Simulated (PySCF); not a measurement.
The vertical singlet excitations below were computed for one of the candidates. The calculation used PySCF 2.14.0, density-fitted response routines, TDDFT PBE0/def2-SVPD, vertical, gas phase, core orbitals frozen in the response. Geometries: GFN2-xTB, one conformer each.

```csv
state,E (eV),f,"main configurations (H = HOMO, L = LUMO)"
S1,5.03,0.0025,H-1→L (90%)
S2,5.50,0.0090,"H→L+1 (69%), H→L (19%)"
S3,5.83,0.016,"H→L (72%), H→L+1 (20%)"
S4,6.34,0.039,"H→L+2 (77%), H→L+3 (14%)"
S5,6.79,0.0026,H-1→L+1 (95%)
S6,6.95,0.0017,"H→L+3 (67%), H-1→L+2 (13%), H→L+2 (11%)"
```

Question: Which structure fits? All have the formula C6H9NS.
A. `S=C1CC[C@@H](C1)/C=N\[H]`
B. `CCCc1ccns1`
C. `[H]/N=C\[C@]12C[C@](S)(C1)C2`

Answer: C. Its S1 lies at 5.03 eV; the nearest of the others has S1 at 5.56 eV. S1 is HOMO-1→LUMO (90%). Löwdin shares by element: HOMO sulfur 70%, carbon 14% or more, hydrogen 6% or more; LUMO carbon 41% or more, nitrogen 36%, hydrogen 5% or more (atoms not listed hold the other 18%). At the same level the other candidates give, for their lowest levels:
- `[H]/N=C\[C@H]1CCC(=S)C1`: 2.45 eV (f 0.000); 4.42 eV (f 0.005); 5.16 eV (f 0.002); 5.33 eV (f 0.006); 5.50 eV (f 0.247); T1 1.99 eV; HOMO -6.46, LUMO -2.26 eV
- `CCCc1ccns1`: 5.56 eV (f 0.002); 5.79 eV (f 0.099); 5.88 eV (f 0.111); 6.15 eV (f 0.004); 6.36 eV (f 0.002); T1 3.98 eV; HOMO -7.46, LUMO -0.85 eV

Conformer computed: `[H]/[N:2]=[CH:3]\[C@:4]12[CH2:5][C@:6]([SH:7])([CH2:8]1)[CH2:9]2`: N2–C3–C4–C5 123°, H–S7–C6–C5 180°.
Triplets come from the Tamm–Dancoff approximation.

Cost: 3 timed runs behind this (TDDFT PBE0/def2-SVPD; inputs of 17 atoms) took 33 to 40 s of wall time each, on one thread of Arm Neoverse V1 or Arm Neoverse V2. The hosts were shared, so the times are rough.
